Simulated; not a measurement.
Saddle point of CH6OSSn, closed shell (CH₆OSSn ([CH3][O][SnH2][SH]) → SnH₂S ([S][SnH2]) + CH₄O ([CH3][OH]) (still joined by a long Sn–O bond); bonds formed: O2–H5; bonds broken: S4–H5; bonds weakened to dative contacts: Sn1–O2), PBE0-D4/def2-TZVP structure:

```csv
atom,x (Å),y (Å),z (Å)
Sn1,-1.5051,0.6358,0.2708
O2,0.5065,0.0792,0.5431
C3,1.1522,-0.9257,-0.2181
S4,-0.3598,2.5360,-0.3715
H5,0.5891,1.2655,0.0945
H6,-2.2632,0.4745,1.7894
H7,-2.1146,-0.4830,-0.8703
H8,2.2280,-0.8656,-0.0400
H9,0.9632,-0.8033,-1.2912
H10,0.8038,-1.9134,0.0933
```

Energies are electronic, without zero-point energy. Barriers and step energies count from the start structure reached by relaxing down the imaginary mode; all methods use the PBE0-D4 structures, on which another method's saddle can fall below an end. Program: an electronic-structure code. Basis: def2-TZVPP, with def2-QZVPP for the basis limit. Cores are frozen in the correlated methods. Filled d shells of the heavier atoms are correlated. Core potentials replace the inner electrons of the atoms past krypton. The def2 sets are not built for correlating such inner shells, so the correlated values are less sure here. B3LYP uses VWN-RPA correlation. Extrapolation: Hartree–Fock as exp(−7.88 √X), correlation as X^−2.97.

```csv
method,barrier (kJ/mol),step energy (kJ/mol)
SPW92,60.2,50.8
PBE-D4,78.8,53.4
BLYP-D4,90.0,54.7
r2SCAN-D4,88.5,58.8
B97M-V,101.1,59.4
PBE0-D4,?,57.8
B3LYP-D4,100.1,58.4
r2SCAN0-D4,97.5,59.6
BHLYP-D4,117.1,63.5
CAM-B3LYP-D4,106.1,65.6
wB97X-V,109.0,69.5
wB97M-V,103.7,61.3
B2PLYP,?,60.1
PBE-QIDH,99.4,62.0
RPA on PBE,104.9,66.6
HF,?,67.9
MP2,94.5,61.8
CCSD,114.4,66.0
CCSD(T),104.2,63.2
```

**Question.** Fill in the withheld barriers. (An estimate is asked for; the value comes from the calculation.)

**Answer.** Computed: HF 151.9; B2PLYP 101.1; PBE0-D4 92.3 kJ/mol. Each is the energy of the saddle less that of the start structure, by the same method.

For comparison, the barrier by CCSD(T) at an estimated basis limit (MP2 extrapolated from triple and quadruple zeta, plus CCSD(T) − MP2 in triple zeta) is 100.2 kJ/mol.

T1 diagnostic: at most 0.015.

Labels in which every atom is bracketed show which atoms are joined, not bond orders.

For scale, one of the runs: CCSD(T)/def2-TZVPP, 238 basis functions, launched by `dft run in.yaml --threads 8 --pin off --events-out ev --progress --plain --max-ram 19148MiB`. The run took 25 s on 8 CPU threads of an Intel Xeon 6975P-C (shared host), with 5.4 GiB of host memory at its peak.
